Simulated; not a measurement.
# One molecule, several partners

SiH₃F (SMILES [SiH3]F) beside different partners, each pair relaxed from a docking trial to one local arrangement, named by its closest contact against the van der Waals radii; a more strongly bound one may exist. Pairs that react, share a proton or have a doubtful reference are left out. Counterpoise interaction energies from the frozen fragments; negative means bound. Gas-phase electronic energies, without zero-point energy, by CCSD(T) at an estimated basis limit (MP2 extrapolated from triple and quadruple zeta, plus CCSD(T) − MP2 in triple zeta); the program, def2-TZVPPD and QZVPPD, frozen cores, core potentials past krypton, on PBE0-D4/def2-TZVP structures. Extrapolation: Hartree–Fock as exp(−7.88 √X), correlation as X^−2.97.

```json
{"partner": "SbH₃", "closest contact, atom of SiH₃F first (Å)": "F···Sb 3.37", "interaction energy (kJ/mol)": "-7.4"}
{"partner": "CO₂", "closest contact, atom of SiH₃F first (Å)": "F···C 2.93", "interaction energy (kJ/mol)": "-8.4"}
{"partner": "CH₄", "closest contact, atom of SiH₃F first (Å)": "Si···C 3.80", "interaction energy (kJ/mol)": "-4.0"}
{"partner": "HF", "closest contact, atom of SiH₃F first (Å)": "F···H 1.79", "interaction energy (kJ/mol)": "?"}
{"partner": "H₂O", "closest contact, atom of SiH₃F first (Å)": "Si···O 3.04", "interaction energy (kJ/mol)": "-13.8"}
{"partner": "CO", "closest contact, atom of SiH₃F first (Å)": "Si···C 3.52", "interaction energy (kJ/mol)": "-4.7"}
```

**Question.** What is the interaction energy with HF? (To be estimated.)

**Answer.** By the calculation: -19.7 kJ/mol. It counts from the two fragments frozen as in the pair.

**Question.** Which of these pairs would not bind at these structures without electron correlation? (A judgement: the text doesn't fix the answer.)

**Answer.** The calculation gives: SbH₃, CO, CH₄: the Hartree–Fock interaction is repulsive at this distance, so correlation does the binding there; at its own, longer distance Hartree–Fock may still bind a polar pair.

The T1 diagnostic stays at or below 0.019. The filled d shells of Sb are correlated in sets not built for that, so values that involve them are less sure.

For scale, one of the runs: CCSD(T)/def2-TZVPPD, 256 basis functions, launched by `dft run in.yaml --threads 4 --pin off --events-out ev --progress --plain --max-ram 9574MiB`. The run took 44 s on 4 CPU threads of an AMD EPYC 9R45 (shared host), with 6 GiB of host memory at its peak.
